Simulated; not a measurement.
Polarisabilities and homonuclear dispersion coefficients (atomic units). All-electron calculation, non-relativistic Kohn-Sham, LDA (Slater exchange, VWN5 correlation), spin-polarised, spherical densities, point nucleus; open shells are filled with parallel spins first (spin-orbit coupling, left out, can overturn this in heavy ions). Program: a radial shooting solver on a logarithmic mesh with Libxc functionals. Response by self-consistent Sternheimer equations with the Hartree and adiabatic LDA kernel. For heavy and open-shell atoms this level of theory can miss by tens of per cent. "Uncoupled" leaves out the induced potential. Quadrupole and octupole values are given only where no p, d or f shell is open. The Sternheimer factor gamma scales a distant field gradient at the nucleus by 1 - gamma.

species      configuration  alpha1 (bohr^3)  alpha1, uncoupled  alpha2 (bohr^5)  alpha3 (bohr^7)     C6     C8  Sternheimer gamma  recommended alpha1
Pu            [Rn] 5f6 7s2            250.7              495.9                -                -      -      -                  -          132 +/- 20
At                [Hg] 6p5            41.64              69.75                -                -  524.2      -                  -            42 +/- 4
Ta3+         [Xe] 4f14 5d2            6.750              9.961                -                -  34.35      -                  -                   -
Rf+      [Rn] 5f14 6d1 7s2            80.80              162.2                -                -  964.7      -                  -                   -
Si3+              [Ne] 3s1            6.632              7.870            12.73            47.35  12.06  156.6              -1.43                   -
Gd+       [Xe] 4f7 5d1 6s1            78.08              114.8                -                -  728.3      -                  -                   -
In+          [Kr] 4d10 5s2            26.32              51.24            149.0             1543  181.3   5979              -17.7                   -
Bh3+         [Rn] 5f14 6d4            8.900              13.89                -                -  63.60      -                  -                   -

Recommended values: Schwerdtfeger and Nagle, table of static dipole polarisabilities (2023 update), measured or computed.

Beside tabulated values, note that relativity, absent from the non-relativistic runs, is large for the heavy elements.

Timing: 8 timed runs behind this took 0.31 to 3 s of wall time each (median 2.1 s), on one thread (processor not recorded).
